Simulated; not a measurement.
[Co(CNH)6]2+ (C₆H₆CoN₆²⁺). Charge 2, multiplicity 2. Geometry r2SCAN-D4/def2-SVP.

```xyz
19

Co   -0.002    0.000    0.000
C    -0.633   -1.233   -1.277
N    -1.023   -1.992   -2.064
H    -1.364   -2.656   -2.752
C     0.628    1.233    1.278
N     1.016    1.992    2.066
H     1.355    2.656    2.755
C     1.709   -0.060   -0.787
N     2.764   -0.097   -1.272
H     3.684   -0.129   -1.696
C    -1.712    0.059    0.787
N    -2.767    0.095    1.272
H    -3.688    0.127    1.696
C     0.552   -1.653    1.325
N     0.849   -2.529    2.030
H     1.108   -3.294    2.645
C    -0.551    1.653   -1.325
N    -0.837    2.531   -2.032
H    -1.088    3.297   -2.648
```

Single mean-field runs in def2-TZVP are fitted with def2-universal-jkfit.

(1) Estimate the α-spin orbital energies around the gap (eV) with PBE-D4/def2-SVP, PBE-D4/def2-TZVP, r2SCAN-D4/def2-TZVP, PBE0-D4/def2-TZVP, ωB97M-V/def2-TZVP.

Answers

(1) 
```json
{"orbital": "HOMO−13", "PBE-D4/def2-SVP": "-17.21", "PBE-D4/def2-TZVP": "-17.35", "r2SCAN-D4/def2-TZVP": "-17.69", "PBE0-D4/def2-TZVP": "-18.96", "ωB97M-V/def2-TZVP": "-21.52"}
{"orbital": "HOMO−12", "PBE-D4/def2-SVP": "-16.84", "PBE-D4/def2-TZVP": "-16.90", "r2SCAN-D4/def2-TZVP": "-17.23", "PBE0-D4/def2-TZVP": "-18.42", "ωB97M-V/def2-TZVP": "-20.84"}
{"orbital": "HOMO−11", "PBE-D4/def2-SVP": "-16.65", "PBE-D4/def2-TZVP": "-16.71", "r2SCAN-D4/def2-TZVP": "-17.03", "PBE0-D4/def2-TZVP": "-18.17", "ωB97M-V/def2-TZVP": "-20.56"}
{"orbital": "HOMO−10", "PBE-D4/def2-SVP": "-16.65", "PBE-D4/def2-TZVP": "-16.71", "r2SCAN-D4/def2-TZVP": "-17.03", "PBE0-D4/def2-TZVP": "-18.17", "ωB97M-V/def2-TZVP": "-20.56"}
{"orbital": "HOMO−9", "PBE-D4/def2-SVP": "-16.61", "PBE-D4/def2-TZVP": "-16.66", "r2SCAN-D4/def2-TZVP": "-16.98", "PBE0-D4/def2-TZVP": "-18.16", "ωB97M-V/def2-TZVP": "-20.55"}
{"orbital": "HOMO−8", "PBE-D4/def2-SVP": "-16.46", "PBE-D4/def2-TZVP": "-16.51", "r2SCAN-D4/def2-TZVP": "-16.79", "PBE0-D4/def2-TZVP": "-17.92", "ωB97M-V/def2-TZVP": "-20.28"}
{"orbital": "HOMO−7", "PBE-D4/def2-SVP": "-16.46", "PBE-D4/def2-TZVP": "-16.51", "r2SCAN-D4/def2-TZVP": "-16.79", "PBE0-D4/def2-TZVP": "-17.92", "ωB97M-V/def2-TZVP": "-20.28"}
{"orbital": "HOMO−6", "PBE-D4/def2-SVP": "-16.26", "PBE-D4/def2-TZVP": "-16.36", "r2SCAN-D4/def2-TZVP": "-16.68", "PBE0-D4/def2-TZVP": "-17.78", "ωB97M-V/def2-TZVP": "-20.11"}
{"orbital": "HOMO−5", "PBE-D4/def2-SVP": "-16.26", "PBE-D4/def2-TZVP": "-16.36", "r2SCAN-D4/def2-TZVP": "-16.68", "PBE0-D4/def2-TZVP": "-17.78", "ωB97M-V/def2-TZVP": "-20.11"}
{"orbital": "HOMO−4", "PBE-D4/def2-SVP": "-15.94", "PBE-D4/def2-TZVP": "-16.08", "r2SCAN-D4/def2-TZVP": "-16.46", "PBE0-D4/def2-TZVP": "-17.59", "ωB97M-V/def2-TZVP": "-19.95"}
{"orbital": "HOMO−3", "PBE-D4/def2-SVP": "-14.47", "PBE-D4/def2-TZVP": "-14.64", "r2SCAN-D4/def2-TZVP": "-15.12", "PBE0-D4/def2-TZVP": "-16.63", "ωB97M-V/def2-TZVP": "-19.13"}
{"orbital": "HOMO−2", "PBE-D4/def2-SVP": "-13.90", "PBE-D4/def2-TZVP": "-14.10", "r2SCAN-D4/def2-TZVP": "-14.41", "PBE0-D4/def2-TZVP": "-16.09", "ωB97M-V/def2-TZVP": "-18.58"}
{"orbital": "HOMO−1", "PBE-D4/def2-SVP": "-13.90", "PBE-D4/def2-TZVP": "-14.10", "r2SCAN-D4/def2-TZVP": "-14.41", "PBE0-D4/def2-TZVP": "-16.09", "ωB97M-V/def2-TZVP": "-18.58"}
{"orbital": "HOMO", "PBE-D4/def2-SVP": "-11.57", "PBE-D4/def2-TZVP": "-11.78", "r2SCAN-D4/def2-TZVP": "-12.25", "PBE0-D4/def2-TZVP": "-13.78", "ωB97M-V/def2-TZVP": "-15.95"}
{"orbital": "LUMO", "PBE-D4/def2-SVP": "-10.08", "PBE-D4/def2-TZVP": "-10.31", "r2SCAN-D4/def2-TZVP": "-10.33", "PBE0-D4/def2-TZVP": "-8.74", "ωB97M-V/def2-TZVP": "-6.21"}
{"orbital": "LUMO+1", "PBE-D4/def2-SVP": "-8.91", "PBE-D4/def2-TZVP": "-9.02", "r2SCAN-D4/def2-TZVP": "-8.91", "PBE0-D4/def2-TZVP": "-8.06", "ωB97M-V/def2-TZVP": "-5.79"}
{"orbital": "LUMO+2", "PBE-D4/def2-SVP": "-8.71", "PBE-D4/def2-TZVP": "-8.83", "r2SCAN-D4/def2-TZVP": "-8.65", "PBE0-D4/def2-TZVP": "-7.79", "ωB97M-V/def2-TZVP": "-5.51"}
{"orbital": "LUMO+3", "PBE-D4/def2-SVP": "-8.71", "PBE-D4/def2-TZVP": "-8.82", "r2SCAN-D4/def2-TZVP": "-8.65", "PBE0-D4/def2-TZVP": "-7.79", "ωB97M-V/def2-TZVP": "-5.51"}
{"orbital": "LUMO+4", "PBE-D4/def2-SVP": "-8.68", "PBE-D4/def2-TZVP": "-8.82", "r2SCAN-D4/def2-TZVP": "-8.64", "PBE0-D4/def2-TZVP": "-7.74", "ωB97M-V/def2-TZVP": "-5.45"}
{"orbital": "LUMO+5", "PBE-D4/def2-SVP": "-8.26", "PBE-D4/def2-TZVP": "-8.41", "r2SCAN-D4/def2-TZVP": "-8.16", "PBE0-D4/def2-TZVP": "-7.22", "ωB97M-V/def2-TZVP": "-4.89"}
{"orbital": "β HOMO", "PBE-D4/def2-SVP": "-13.53", "PBE-D4/def2-TZVP": "-13.73", "r2SCAN-D4/def2-TZVP": "-14.08", "PBE0-D4/def2-TZVP": "-15.55", "ωB97M-V/def2-TZVP": "-18.00"}
{"orbital": "β LUMO", "PBE-D4/def2-SVP": "-9.99", "PBE-D4/def2-TZVP": "-10.19", "r2SCAN-D4/def2-TZVP": "-9.53", "PBE0-D4/def2-TZVP": "-7.96", "ωB97M-V/def2-TZVP": "-5.63"}
```

Wall time of the runs with 19 atoms in the input: PBE-D4/def2-SVP single point, 2.3 s; PBE-D4/def2-TZVP single point, 3.1 s; PBE0-D4/def2-TZVP single point, 3.8 s; r2SCAN-D4/def2-TZVP single point, 4.3 s; wB97M-V/def2-TZVP single point, 7.5 s. They ran on one NVIDIA H100 GPU, with 2 threads of AMD EPYC 7R13. Launch command: `dft run in.yaml --threads 2 --pin off --events-out ev --progress --plain --max-ram 22528MiB --backend cuda --devices 0, --max-vram 18GiB`. The times give a sense of scale, and aren't a controlled comparison. The hosts and some GPUs were shared with other jobs. The program was a development build.
